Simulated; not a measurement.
Input (SVWN5/def2-TZVPD):

Input:
```yaml
crystal:
  periodic: [false, false, false]
  atoms:
    - {symbol: Au, position_ang: [-0.00000000, -0.00000000, -0.39734904]}
    - {symbol: Cl, position_ang: [0.00000000, 0.00000000, 1.84650434]}
basis:
  gaussian:
    orbitals: def2-TZVPD
hamiltonian:
  xc: {name: SVWN5}
total_charge: 1
magnetization: {spin_polarized: true, initial_magnetization: 1}
output: {forces: true}
```

Output:

```
WARN dft: RAYON_NUM_THREADS=1 ignored (pool sized by the plan → 1); use --threads N
Functional definition: SVWN5
integrals: 0.02 GiB planned
648 factors; their error is unknown
mean field: 0.24 GiB planned
mean field evaluation 1: about -16156.4338 eV, gradient 3.5e1 eV
mean field evaluation 2: about -16129.9205 eV, gradient 8.6e1 eV
mean field evaluation 4: about -16160.1958 eV, gradient 9.6e0 eV
mean field evaluation 8: about -16160.6909 eV, gradient 2.7e0 eV
mean field evaluation 16: about -16160.7206 eV, gradient 4.4e-2 eV
mean field evaluation 32: about -16155.9932 eV, gradient 2.1e1 eV
mean field evaluation 64: about -16160.1958 eV, gradient 1.5e0 eV
mean field evaluation 96: about -16160.6361 eV, gradient 9.4e-1 eV
mean field -16160.72061868 eV, -593.8955286065 hartree, gradient 7.9e-6 eV, S^2 0.752292; 10 other end points of the search recorded, 0 dependent functions left out
the calculation of the forces begins
reference -16160.72065254 eV, -593.8955298510 hartree; 18, 17 occupied and 71, 72 virtual orbitals, 648 factors
Total energy: -16160.72065254 eV, -593.8955298510 hartree
Atom 0 at    -0.000000    -0.000000    -0.397349 Å, force    -0.000000    -0.000000     1.221732 eV/Å
Atom 1 at     0.000000     0.000000     1.846504 Å, force     0.000000    -0.000000    -1.221732 eV/Å
Dipole moment:     0.000000     0.000000     0.058022 e Å
```
